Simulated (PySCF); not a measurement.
Al(H)3(OH2) (AlH5O), SMILES O.[AlH3] (of its parts, which are bonded in the computed structure), neutral, multiplicity 1.

The structure is a stationary point at TPSSh-D3(BJ)/def2-TZVP.

Computed with ωB97X/def2-TZVPD (PySCF).

Gas-phase values at a fixed geometry.

Task: Estimate the frontier levels, gap, dipole moment and polarisability. (The exact figures need the calculation; the answer reports its results.)

Result: 
- highest occupied level: -10.08 eV
- lowest empty level: 0.74 eV
- orbital gap: 10.82 eV
- dipole moment: 4.49 D
- quadrupole, principal values (traceless, Buckingham form, about the centre of nuclear charge): -6.50, -2.32, 8.82 D·Å
- mean static polarisability: 41.8 bohr³ (6.20 Å³)
- polarisability, principal values: 39.8, 42.8, 42.9 bohr³
